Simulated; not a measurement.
The numbers below are computed, except where a source is named.
Q: The table gives one normalised radial function P(r) = r R(r) of Hs+ in [Rn] 5f14 6d5 7s2 (r in bohr). Level of theory: non-relativistic Kohn-Sham, BLYP, spin-polarised, spherical densities, point nucleus; open shells are filled with parallel spins first (spin-orbit coupling, left out, can overturn this in heavy ions); relativity is left out, which matters for an element this heavy (a radial shooting solver on a logarithmic mesh with Libxc functionals).

| r | P |
|---|---|
| 0.0006411 | 0.0006 |
| 0.0008829 | 0.0010 |
| 0.001206 | 0.0019 |
| 0.001661 | 0.0035 |
| 0.002288 | 0.0065 |
| 0.00315 | 0.0117 |
| 0.004338 | 0.0208 |
| 0.005927 | 0.0355 |
| 0.008162 | 0.0594 |
| 0.01124 | 0.0944 |
| 0.01548 | 0.1392 |
| 0.02132 | 0.1832 |
| 0.02936 | 0.1994 |
| 0.0401 | 0.1481 |
| 0.05523 | -0.0018 |
| 0.07606 | -0.1996 |
| 0.1047 | -0.2688 |
| 0.1442 | -0.0400 |
| 0.1971 | 0.3123 |
| 0.2714 | 0.2948 |
| 0.3737 | -0.2417 |
| 0.5146 | -0.5421 |
| 0.7087 | -0.0012 |
| 0.9682 | 0.7781 |
| 1.333 | 1.0090 |
| 1.836 | 0.6572 |
| 2.529 | 0.2448 |
| 3.482 | 0.0497 |
| 4.758 | 0.0051 |
| 6.552 | 0.0002 |
| 9.023 | 0.0000 |

Which n and l does it have? It may be an empty orbital.

A: n = 6, l = 1: the number of nodes gives n - l - 1 = 4, the rise at small r (about r^(l+1)) gives l, and the extent must fit the shell. The curve is that of 6p up; the table hardly tells the two spins apart. 6p up: eigenvalue -52.263 eV, 4 radial nodes at r = 0.0551, 0.149, 0.329, 0.709 bohr, <r> = 1.39 bohr, 90 % of the charge inside 1.99 bohr.

The run behind this took 0.41 s of wall time on one thread of Intel Xeon Platinum 8259CL. The host was shared with other jobs, which can slow a run.
